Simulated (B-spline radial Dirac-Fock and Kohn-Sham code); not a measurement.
# Md²⁺: eigenvalues, ΔSCF and the reference

System: Md²⁺, configuration 1s2 2s2 2p6 3s2 3p6 3d10 4s2 4p6 4d10 4f14 5s2 5p6 5d10 5f13 6s2 6p6.

The density-functional columns are spherical, spin-unpolarised Dirac-Kohn-Sham results without Breit or QED terms: −ε is minus the orbital energy of the initial state and ΔSCF the difference of two total energies. The reference in the last column comes from ΔSCF Dirac-Fock with Breit, self-energy and vacuum polarisation, finite nucleus, configuration average. All numbers are from a radial B-spline solver, in eV; a selection of levels is shown. The Kohn-Sham columns are given as differences from the reference. For the 1s level of heavy atoms much of the gap between ΔSCF and the reference is the Breit and QED part, -1027.9 eV here; for other levels the error of the functional can be larger.

| level | LDA −ε − DF | LDA ΔSCF − DF | PBE −ε − DF | PBE ΔSCF − DF | Dirac-Fock |
| --- | --- | --- | --- | --- | --- |
| 1s | +133.6 | +1038.1 | +237.0 | +1145.6 | 145541.7 |
| 2s | -180.4 | -5.0 | -162.4 | +12.6 | 28417.0 |
| 2p1/2 | -85.8 | +148.9 | -76.3 | +158.3 | 27457.8 |
| 2p3/2 | -155.1 | +13.5 | -152.1 | +16.3 | 21375.2 |
| 3s | -124.7 | -73.3 | -120.0 | -68.7 | 7466.2 |
| 3p1/2 | -94.9 | -38.2 | -92.7 | -36.1 | 7028.6 |
| 3p3/2 | -100.0 | -54.0 | -99.5 | -53.6 | 5582.2 |
| 3d3/2 | -74.0 | -17.5 | -74.3 | -17.8 | 4911.3 |
| 3d5/2 | -78.2 | -25.0 | -78.5 | -25.5 | 4638.5 |
| 4s | -74.4 | -52.9 | -72.3 | -50.8 | 2049.6 |
| 4p1/2 | -62.0 | -40.2 | -61.0 | -39.3 | 1845.9 |
| 4p3/2 | -60.4 | -41.5 | -59.7 | -40.8 | 1448.3 |
| 4d3/2 | -44.5 | -25.1 | -44.5 | -25.2 | 1129.5 |
| 4d5/2 | -44.2 | -25.5 | -44.2 | -25.6 | 1059.3 |
| 5s | -28.8 | -18.2 | -29.1 | -18.6 | 494.9 |
| 5p1/2 | -22.8 | -12.4 | -23.5 | -13.1 | 409.1 |
| 5p3/2 | -25.2 | -15.7 | -25.1 | -15.7 | 307.3 |
| 5d3/2 | -15.4 | -6.3 | -15.6 | -6.5 | 180.3 |
| 5d5/2 | -15.4 | -6.6 | -15.5 | -6.7 | 165.1 |
| 5f | -3.7 | +3.8 | -4.0 | +3.5 | 24.12 |
| 6s | -9.1 | -1.9 | -9.5 | -2.3 | 85.75 |
| 6p1/2 | -5.2 | +1.6 | -5.6 | +1.2 | 58.02 |
| 6p3/2 | -4.4 | +1.7 | -4.8 | +1.4 | 41.50 |

Values without a named source are computed, but for edge energies of neutral atoms, which are taken from tables.
